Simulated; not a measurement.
Rn70+, configuration [Ne] 3s2 3p4.

All-electron calculation, non-relativistic Kohn-Sham, LDA (Slater exchange, Perdew-Wang correlation), spin-unpolarised, spherical densities, point nucleus; relativity is left out, which matters for an element this heavy. Program: a radial shooting solver on a logarithmic mesh with Libxc functionals.

Energy parts (eV):
part                      energy
total                 -434823.27
kinetic                434776.71
electron-nucleus      -903219.86
Hartree                 38165.34
exchange-correlation    -4545.46

Orbitals (lengths in bohr, moments of r in powers of bohr; r(max) is where P^2 peaks; r(90%) holds 90 % of the orbital's charge):
| orbital | occ. | eigenvalue (eV) | <r^2> | r(90%) | r(max) | <r^4> |
|---|---|---|---|---|---|---|
| 1s | 2 | -93130.67 | 0.0004136 | 0.0313 | 0.01168 | 4.305e-07 |
| 2s | 2 | -20552.17 | 0.006233 | 0.112 | 0.06299 | 0.00006432 |
| 2p | 6 | -20103.84 | 0.004574 | 0.0990 | 0.04875 | 0.00003976 |
| 3s | 2 | -8476.865 | 0.03330 | 0.247 | 0.1637 | 0.001600 |
| 3p | 4 | -8303.772 | 0.02989 | 0.237 | 0.1526 | 0.001339 |

The highest occupied level is 3p at -8303.8 eV. The electron density at the nucleus is 4.573e+05 e/bohr^3. Virial ratio -V/T = 2.00011. For comparison, the ionisation energy in NIST's Atomic Spectra Database is 8570 eV (theoretical). In exact Kohn-Sham theory the highest level is minus the ionisation energy, but local and semilocal functionals leave it too shallow, through self-interaction and a potential that decays too fast; potentials with the right tail come closer. Summed over all electrons, <r^2> = 0.2269 bohr^2, which gives a Langevin (diamagnetic) susceptibility term of -0.18 x 10^-6 cm^3/mol.

Beside tabulated values, note that spin-unpolarised runs miss the spin-polarisation part of the exchange energy of open shells.

Run time: the run behind this took 0.04 s of wall time on one thread (processor not recorded).
